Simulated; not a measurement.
Consider the redistribution: `[NH2][Hf]([F])([F])[Cl]` + `[SiH3]/C=C\S` → `[F][Hf]([F])([SH])[Cl]` + `N/C=C/[SiH3]`.

Calculated with an electronic-structure code (gas phase, PBE0-D4/def2-TZVP geometries, no zero-point term in ΔE). CCSD(T)/CBS is the MP2 limit (def2-TZVPP, def2-QZVPP) plus CCSD(T) − MP2 in def2-TZVPP, frozen cores. Double bonds are as drawn, so ΔE can hold a change between cis and trans. def2 core potentials past Kr. For Hf outer-core shells are correlated without core-valence functions, which leaves a few kJ/mol of doubt a bond. Each species was taken in one conformer, which may not be the lowest.

```
                  species  HF/CBS(def2) energy (Eh)
`[NH2][Hf]([F])([F])[Cl]`                -761.94574
           `[SiH3]/C=C\S`                -765.74185
 `[F][Hf]([F])([SH])[Cl]`               -1104.44813
           `N/C=C/[SiH3]`                -423.25611
```

Question: Work out ΔE.

Answer: ΔE = (-1104.44813) + (-423.25611) − (-761.94574) − (-765.74185) = -0.01665 Eh = -10.4 kcal/mol. CCSD(T)/CBS gives -6.3 kcal/mol.

Largest T1 diagnostic among the species: 0.016.

The D4 term adds +1.1 kcal/mol with B3LYP and +0.6 kcal/mol with PBE0; it sums over pairs of atoms, weighted by their polarisabilities, and B3LYP, whose exchange is more repulsive, gets the larger term. At CCSD(T), def2-SVP lies −1.4 kcal/mol from the extrapolated value and def2-TZVPP −0.3 kcal/mol.

B3LYP here is the variant with VWN-RPA as its local correlation; programs differ in this.

Wall times of runs on species here (6 to 11 atoms): PBE0-D4/def2-TZVPP single point (4 runs), 2.3 to 4.6 s each on 2 to 4 threads; CCSD(T)/def2-TZVPP single point (4 runs), 3 s to 5.3 min each on 2 to 4 threads, plus one NVIDIA H100 GPU for one of the runs. They ran on various AMD EPYC and Arm Neoverse processors. The hosts and some GPUs were shared, so the times are rough. The program was a development build.
